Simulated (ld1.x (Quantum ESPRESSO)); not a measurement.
# How hard is this Ce (Z = 58) TM potential?

- Element: Ce
- Generator: ld1.x (Quantum ESPRESSO) 7.5
- Type: norm-conserving Troullier–Martins (Kleinman–Bylander form)
- Functional: Wu–Cohen
- Relativity: non-relativistic
- Frozen core: [Kr] 4d10 5s2
- Valence charge: 10
- Reference configuration: 4f0 5p6 5d2 6s2 6p0
- Partial waves: 6s (bound): rc 3.30 bohr; 5p (bound): rc 1.80 bohr; 4f (bound, empty): rc 0.80 bohr; 5d (bound): rc 3.65 bohr
- Local potential: the d channel
- Core correction: a·sin(br)/r model core, default radius (core density twice the valence density)

The pseudo-atom Hamiltonian at the reference potential is diagonalised in spherical Bessel functions j_l(qr) that vanish at 20 bohr, with q² up to the cutoff. All-electron valence levels (Ry): 6s -0.2753, 5p -1.8764, 6p -0.1068, 4f -1.1447, 5d -0.3513.

**Question.** How do the lowest levels (Ry) of each channel move with the cutoff, and are there ghosts?

**Answer.**

```
cutoff (Ry)     s #1     s #2    s #3     p #1     p #2     f #1     d #1  Σ f·Δε (mRy)
          8  -1.6984  -0.2749  0.0042  -1.8328  -0.1078   0.0925  -0.3220         321.2
         10  -1.7284  -0.2750  0.0042  -1.8449  -0.1136   0.0925  -0.3425         207.2
         15  -1.7318  -0.2752  0.0041  -1.8489  -0.1191   0.0924  -0.3510         165.7
         21  -1.7324  -0.2752  0.0041  -1.8627  -0.1210   0.0924  -0.3512          82.4
         25  -1.7324  -0.2753  0.0041  -1.8713  -0.1221   0.0924  -0.3512          30.6
         30  -1.7324  -0.2753  0.0041  -1.8739  -0.1224   0.0924  -0.3513          15.1
         40  -1.7325  -0.2753  0.0041  -1.8743  -0.1225   0.0924  -0.3513          12.8
         50  -1.7325  -0.2753  0.0041  -1.8757  -0.1227   0.0924  -0.3513           4.4
         55  -1.7325  -0.2753  0.0041  -1.8761  -0.1228   0.0924  -0.3513           2.1
         60  -1.7325  -0.2753  0.0041  -1.8763  -0.1228   0.0924  -0.3513           0.9
         80  -1.7325  -0.2753  0.0041  -1.8764  -0.1229   0.0924  -0.3513           0.4
        400  -1.7325  -0.2753  0.0041  -1.8764  -0.1229  -1.1437  -0.3513           0.0
```

Result: ghost state, extra bound levels that the all-electron valence spectrum of the same l lacks: s at -23.6 eV (a true bound ghost makes a file unfit for plane-wave use); 10 mRy is reached at 45 Ry and 1 mRy at 60 Ry.

The cutoffs count occupied waves only; the empty 4f level needs over 300 Ry at the loose tolerance. 3 of 7 tests not solved or not reliable.

The run behind this needed 3.2 s on one thread (processor not recorded).
